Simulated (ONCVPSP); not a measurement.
Before and after: ONCV potential for francium (Fr)

```
Element                 : Fr
Generator               : ONCVPSP 4.0.1
Type                    : optimised norm-conserving Vanderbilt (ONCV)
Functional              : LDA (Perdew-Zunger)
Relativity              : scalar-relativistic
Frozen core             : [Xe] 4f14 5d10
Valence charge          : 9
Reference configuration : 6s2 6p6 7s1
Partial waves           : 6s+7s: rc 2.65 bohr, ncon 4, nbas 8, qcut 4.9 1/bohr, 2 projectors; 6p: rc 2.95 bohr, ncon 3, nbas 6, qcut 5.7 1/bohr, 1 projector; d scattering state at 0.28 Ha: rc 2.90 bohr, ncon 4, nbas 8, qcut 3 1/bohr, 1 projector
Local potential         : polynomial inside 2.30 bohr (lpopt 5, dvloc0 6 Ha)
Core correction         : Teter function fitted to the true core (icmod 2), fcfact 0.7
```

In the d channel the program set the typed energies aside and used 0.050 Ha.

Change: p: qcut 4.9.

Cutoffs: the cutoffs (Ha) at which the residual kinetic energy of the hardest occupied pseudo-wave falls to 1 and 0.1 mHa per electron; they do not see the model core or the augmentation charge, which bear on the density cutoff. Errors are all-electron minus pseudo energies relative to the spin-unpolarised reference configuration.

Problem. Predict the effect on cutoff, ghosts and configuration errors.

Solution. The potential gets neither clearly harder nor softer (7.8 Ha and 9.3 Ha → 7.8 Ha and 9.3 Ha); of the 4 tests that both files solve, the error grows in 1 and shrinks in 0 by more than 15 % and 0.3 meV (median size 0.6 → 1.0 meV); the range in which the p phases agree narrows (upper end 4.4 → 0.8); neither file shows a bound ghost.

```tsv
quantity	base	changed
cutoff, loose	7.8 Ha	7.8 Ha
cutoff, tight	9.3 Ha	9.3 Ha
loose cutoff by channel	s 7.8 Ha, p 7.2 Ha	s 7.8 Ha, p 6.4 Ha
bound ghosts	none	none
GHOST(+) flags under 300 eV	s at 124.8 eV	s at 124.8 eV
error for 6s2 6p6 7s0, meV [ΔE 4.19 eV]	-0.3	-0.3
error for 6s2 6p6 7s0.5, meV [ΔE 1.63 eV]	-0.1	-0.1
error for 6s2 6p6 7s0 7p1, meV [ΔE 1.73 eV]	+0.9	+1.7
error for 6s1 6p6 7s1, meV [ΔE 33.59 eV]	-89	-78
s: phases at 2.70 bohr within 0.05 rad from the reference energy up to (Ha; the scan ends near 5)	3.9	3.9
p: phases at 3.00 bohr within 0.05 rad from the reference energy up to (Ha; the scan ends near 5)	4.4	0.8
d: phases at 2.95 bohr within 0.05 rad from the reference energy up to (Ha; the scan ends near 5)	1.2	1.2
rms error of d²Exc/dni dnj with the model core, mHa	0.21	0.18
```

Run times: of two timed runs behind this, the shorter took 5.8 s of wall time and the longer 5.9 s, on one thread (processor not recorded).
